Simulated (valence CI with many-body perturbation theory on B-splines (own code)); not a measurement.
**E1 line list for Bh25+**

Method: configuration interaction combined with many-body perturbation theory (CI+MBPT): four valence electrons over a frozen Dirac-Fock core [Xe] 4f14 5d10, a basis of 7 s, 7 p, 7 d, 7 f, 4 g, 2 h functions for each j, with the one-electron correlation potential Σ1 (screened to all orders), the two-electron term Σ2, the three-electron term Σ3, Breit, model QED; selected single and double excitations, second order for the rest, scaled by the run's own slope (own B-spline code, finite nucleus).

No measured spectrum was set against this ion. As an estimate, terms of the open shell hold to a few per cent of their energy, and close levels can change places; configurations with another count of f electrons can be misplaced by thousands of cm⁻¹. The start configuration was taken from a lighter ion of the sequence.

Lines 51 to 100 of 537 in falling wavelength, among levels below 301950 cm⁻¹, chosen from the strongest by gf and those to the six lowest levels. Wavelengths and rates use the calculated energies, so an error of 2000 cm⁻¹ moves a line at 201.1 nm by 4 % and its rate by three times that or more. Electric multipoles are in the length gauge, E1 and E2 with the static RPA response of the core. Weak lines are less certain than strong ones. Lines between different terms over intervals too small for the method are left out, as are lines whose strength nearly cancels. Where a level lies close to another of its J and parity, the split of strength between their lines is uncertain. The highest levels of a list are the least certain.

Levels are named by their leading jj configuration (3d3/2^4 stands for four electrons in 3d with j = 3/2), which in mixed levels can hold well under half, so a name can repeat and another be missing. Letters in brackets count levels of one name in rising energy.

| λ vac (nm) | Upper | Lower | A (s⁻¹) | S (a.u.) |
| --- | --- | --- | --- | --- |
| 201.1 | (5f5/2 5f7/2^3) J=8 [a] | (5f5/2 5f7/2^2 6s) J=8 [b] | 1.49e+04 | 1.02e-03 |
| 197.4 | (5f5/2 5f7/2^3) J=4 [b] | (5f5/2 5f7/2^2 6s) J=3 [e] | 1.25e+04 | 4.27e-04 |
| 196.1 | (5f5/2^2 5f7/2^2) J=2 [h] | (5f5/2 5f7/2^2 6s) J=3 [f] | 2.39e+04 | 4.46e-04 |
| 195.5 | (5f5/2 5f7/2^2 6s) J=6 [d] | (5f7/2^2 6s^2) J=6 | 2.52e+04 | 1.21e-03 |
| 194.1 | (5f5/2^2 5f7/2^2) J=5 [f] | (5f5/2 5f7/2^2 6s) J=5 [e] | 1.36e+04 | 5.41e-04 |
| 193.1 | (5f5/2^4) J=2 | (5f5/2^3 6s) J=1 | 4.73e+04 | 8.40e-04 |
| 191.6 | (5f5/2 5f7/2^3) J=4 [a] | (5f5/2 5f7/2^2 6s) J=4 [e] | 1.84e+04 | 5.75e-04 |
| 190.9 | (5f5/2 5f7/2^3) J=4 [b] | (5f7/2^3 6s) J=5 [a] | 1.25e+04 | 3.85e-04 |
| 189.8 | (5f5/2^3 5f7/2) J=4 [c] | (5f5/2^2 5f7/2 6s) J=5 [d] | 1.56e+04 | 4.73e-04 |
| 187.7 | (5f5/2^2 5f7/2^2) J=8 [c] | (5f5/2 5f7/2^2 6s) J=8 [b] | 3.20e+04 | 1.78e-03 |
| 187.2 | (5f5/2^2 5f7/2^2) J=5 [a] | (5f5/2^2 5f7/2 6s) J=4 [d] | 1.67e+04 | 5.93e-04 |
| 185.5 | (5f5/2^3 5f7/2) J=3 [b] | (5f5/2^2 5f7/2 6s) J=3 [a] | 1.64e+04 | 3.61e-04 |
| 184.3 | (5f5/2^2 5f7/2^2) J=5 [e] | (5f5/2 5f7/2^2 6s) J=4 [d] | 5.94e+04 | 2.02e-03 |
| 183.6 | (5f5/2^3 5f7/2) J=4 [b] | (5f5/2^2 5f7/2 6s) J=3 [c] | 4.33e+04 | 1.19e-03 |
| 182.4 | (5f5/2^2 5f7/2 6s) J=5 [c] | (5f5/2 5f7/2 6s^2) J=5 | 2.29e+04 | 7.53e-04 |
| 182.3 | (5f5/2 5f7/2^3) J=7 [b] | (5f7/2^3 6s) J=7 | 1.67e+04 | 7.51e-04 |
| 182.0 | (5f5/2^2 5f7/2^2) J=6 [b] | (5f5/2 5f7/2^2 6s) J=6 [b] | 2.13e+04 | 8.23e-04 |
| 181.8 | (5f5/2^2 5f7/2 6s) J=6 [c] | (5f5/2 5f7/2 6s^2) J=5 | 2.53e+04 | 9.76e-04 |
| 181.1 | (5f7/2^4) J=4 | (5f7/2^3 6s) J=4 [b] | 1.95e+04 | 5.14e-04 |
| 179.1 | (5f5/2^2 5f7/2^2) J=5 [b] | (5f5/2^2 5f7/2 6s) J=4 [d] | 1.13e+04 | 3.54e-04 |
| 178.1 | (5f5/2^2 5f7/2^2) J=6 [c] | (5f5/2 5f7/2^2 6s) J=5 [b] | 3.28e+04 | 1.19e-03 |
| 177.0 | (5f5/2 5f7/2^3) J=5 [c] | (5f7/2^3 6s) J=4 [a] | 7.44e+04 | 2.24e-03 |
| 176.0 | (5f5/2^3 5f7/2) J=4 [c] | (5f5/2^2 5f7/2 6s) J=3 [d] | 1.55e+04 | 3.76e-04 |
| 173.8 | (5f5/2 5f7/2^3) J=8 [a] | (5f5/2 5f7/2^2 6s) J=9 | 1.43e+04 | 6.31e-04 |
| 173.6 | (5f5/2 5f7/2^3) J=5 [b] | (5f7/2^3 6s) J=6 | 2.75e+04 | 7.80e-04 |
| 172.9 | (5f5/2^2 5f7/2^2) J=2 [a] | (5f5/2^2 5f7/2 6s) J=2 [d] | 2.71e+04 | 3.45e-04 |
| 172.7 | (5f7/2^4) J=4 | (5f5/2 5f7/2^2 6s) J=3 [f] | 2.11e+04 | 4.84e-04 |
| 170.6 | (5f5/2 5f7/2^3) J=6 [c] | (5f7/2^3 6s) J=6 | 2.56e+04 | 8.17e-04 |
| 169.3 | (5f5/2^2 5f7/2^2) J=5 [a] | (5f5/2^2 5f7/2 6s) J=5 [d] | 1.51e+04 | 3.97e-04 |
| 169.3 | (5f5/2^4) J=4 | (5f5/2^3 6s) J=4 | 3.50e+03 | 7.54e-05 |
| 168.0 | (5f5/2^2 5f7/2^2) J=2 [g] | (5f7/2^3 6s) J=2 | 4.13e+04 | 4.82e-04 |
| 167.4 | (5f5/2 5f7/2^3) J=4 [d] | (5f5/2 5f7/2^2 6s) J=3 [e] | 9.97e+04 | 2.08e-03 |
| 166.1 | (5f5/2 5f7/2^3) J=4 [c] | (5f5/2 5f7/2^2 6s) J=4 [g] | 7.82e+04 | 1.59e-03 |
| 164.8 | (5f5/2^2 5f7/2^2) J=5 [e] | (5f5/2 5f7/2^2 6s) J=5 [c] | 4.33e+04 | 1.05e-03 |
| 164.5 | (5f5/2^2 5f7/2^2) J=5 [e] | (5f5/2 5f7/2^2 6s) J=6 [c] | 3.92e+04 | 9.48e-04 |
| 164.0 | (5f5/2^2 5f7/2 6s) J=2 [a] | (5f5/2^2 6s^2) J=2 | 6.62e+03 | 7.21e-05 |
| 163.7 | (5f5/2^2 5f7/2^2) J=8 [c] | (5f5/2 5f7/2^2 6s) J=9 | 8.73e+04 | 3.22e-03 |
| 163.4 | (5f5/2^2 5f7/2^2) J=4 [d] | (5f5/2 5f7/2^2 6s) J=4 [c] | 3.15e+04 | 6.10e-04 |
| 162.6 | (5f5/2^3 5f7/2) J=4 [c] | (5f5/2^2 5f7/2 6s) J=5 [c] | 2.77e+04 | 5.29e-04 |
| 162.6 | (5f5/2 5f7/2^3) J=4 [d] | (5f7/2^3 6s) J=5 [a] | 3.36e+04 | 6.42e-04 |
| 161.5 | (5f5/2^2 5f7/2 6s) J=3 [a] | (5f5/2^2 6s^2) J=2 | 9.32e+03 | 1.36e-04 |
| 160.5 | (5f5/2^2 5f7/2^2) J=6 [c] | (5f5/2 5f7/2^2 6s) J=6 [b] | 1.49e+04 | 3.95e-04 |
| 158.6 | (5f5/2^2 5f7/2^2) J=4 [e] | (5f5/2 5f7/2^2 6s) J=3 [b] | 3.05e+04 | 5.39e-04 |
| 158.3 | (5f5/2 5f7/2^3) J=1 [a] | (5f5/2 5f7/2^2 6s) J=1 [c] | 7.29e+04 | 4.28e-04 |
| 157.3 | (5f5/2^3 5f7/2) J=4 [b] | (5f5/2^2 5f7/2 6s) J=4 [b] | 3.64e+04 | 6.30e-04 |
| 155.0 | (5f5/2 5f7/2^2 6s) J=5 [e] | (5f7/2^2 6s^2) J=4 | 1.28e+05 | 2.59e-03 |
| 155.0 | (5f5/2^2 5f7/2^2) J=6 [e] | (5f5/2 5f7/2^2 6s) J=6 [d] | 3.85e+04 | 9.20e-04 |
| 154.9 | (5f5/2 5f7/2^3) J=7 [b] | (5f7/2^3 6s) J=8 | 1.14e+04 | 3.15e-04 |
| 154.8 | (5f5/2 5f7/2^3) J=3 [e] | (5f5/2 5f7/2^2 6s) J=3 [f] | 6.37e+04 | 8.16e-04 |
| 154.4 | (5f5/2^2 5f7/2^2) J=2 [f] | (5f5/2 5f7/2^2 6s) J=2 [d] | 3.40e+04 | 3.09e-04 |

Timing: the calculation behind this took 8.8 min on one thread of Intel Xeon at 2.3 GHz. The host was shared with other jobs, which can slow a run.
